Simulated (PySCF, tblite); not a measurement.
Isomers of C8H6N (doublet state). Computed with GFN2-xTB (tblite): harmonic, unscaled wavenumbers at the GFN2-xTB geometry, gas phase. Errors from tens to a few hundred cm⁻¹ against measured bands are possible. One conformer each. Open shells enter through the occupations alone, without spin polarisation, and single modes of such species can be off by tens of per cent.

Electronic energies: B3LYP/pcH-1 single points on the GFN2-xTB geometries (PySCF, gas phase).

```csv
SMILES,"electronic energy, lowest = 0 (kcal/mol)"
C=C1C=[C]C(CC#N)=C1,65.8
[CH2]c1ccc(C#N)cc1,0.0
[CH2]C#Cc1ccncc1,31.9
C#C[C@H]1[CH]C(C#N)=CC1,57.5
C=C1[C]=CC(CC#N)=C1,67.9
```

Question: How do GFN2-xTB zero-point energies change the relative energies?

Answer: 
```tsv
SMILES	ZPE (kcal/mol)	of it from modes above 1550 cm⁻¹	electronic (kcal/mol)	with ZPE, lowest = 0 (kcal/mol)	lowest mode (cm⁻¹)	rings
[CH2]c1ccc(C#N)cc1	69.2	32.2	0.0	0.0	86	1
[CH2]C#Cc1ccncc1	67.9	31.7	31.9	30.6	82	1
C#C[C@H]1[CH]C(C#N)=CC1	67.8	33.0	57.5	56.0	54	1
C=C1C=[C]C(CC#N)=C1	68.1	36.7	65.8	64.7	31	1
C=C1[C]=CC(CC#N)=C1	68.3	36.8	67.9	67.1	28	1
```

The zero-point energies span 1.4 kcal/mol, from `C#C[C@H]1[CH]C(C#N)=CC1` to `[CH2]c1ccc(C#N)cc1`. The order is unchanged.

Question: And how do the electronic energies of GFN2-xTB itself compare?

Answer: `[CH2]c1ccc(C#N)cc1` 0.0; `[CH2]C#Cc1ccncc1` 16.1; `C#C[C@H]1[CH]C(C#N)=CC1` 45.4; `C=C1C=[C]C(CC#N)=C1` 63.9; `C=C1[C]=CC(CC#N)=C1` 64.5 kcal/mol, lowest = 0. Against the energies above, taken from the same isomer `[CH2]c1ccc(C#N)cc1`, the largest difference is 15.8 kcal/mol.

Question: What do entropy and thermal enthalpy add at 298.15 K and 1 bar (rigid rotor, harmonic oscillator, one conformer each)?

Answer: 
```json
{"SMILES": "[CH2]c1ccc(C#N)cc1", "point group": "C2v", "symmetry number": "2", "S (cal/(mol K))": "86.0", "H − H(0) (kcal/mol)": "5.45", "ZPE + H − H(0) − TS (kcal/mol)": "49.0"}
{"SMILES": "[CH2]C#Cc1ccncc1", "point group": "C2v", "symmetry number": "2", "S (cal/(mol K))": "89.2", "H − H(0) (kcal/mol)": "5.81", "ZPE + H − H(0) − TS (kcal/mol)": "47.2"}
{"SMILES": "C#C[C@H]1[CH]C(C#N)=CC1", "point group": "C1", "symmetry number": "1", "S (cal/(mol K))": "92.4", "H − H(0) (kcal/mol)": "6.00", "ZPE + H − H(0) − TS (kcal/mol)": "46.2"}
{"SMILES": "C=C1C=[C]C(CC#N)=C1", "point group": "Cs", "symmetry number": "1", "S (cal/(mol K))": "92.9", "H − H(0) (kcal/mol)": "5.89", "ZPE + H − H(0) − TS (kcal/mol)": "46.3"}
{"SMILES": "C=C1[C]=CC(CC#N)=C1", "point group": "C1", "symmetry number": "1", "S (cal/(mol K))": "92.9", "H − H(0) (kcal/mol)": "5.88", "ZPE + H − H(0) − TS (kcal/mol)": "46.5"}
```

S holds R ln(2S + 1) for the spin.

Wall-clock times with 15 atoms in the input: PySCF (5 runs), 66 s to 1.8 min each. They ran on one thread of various AMD EPYC and Arm Neoverse processors. The hosts were shared, so the times are rough.
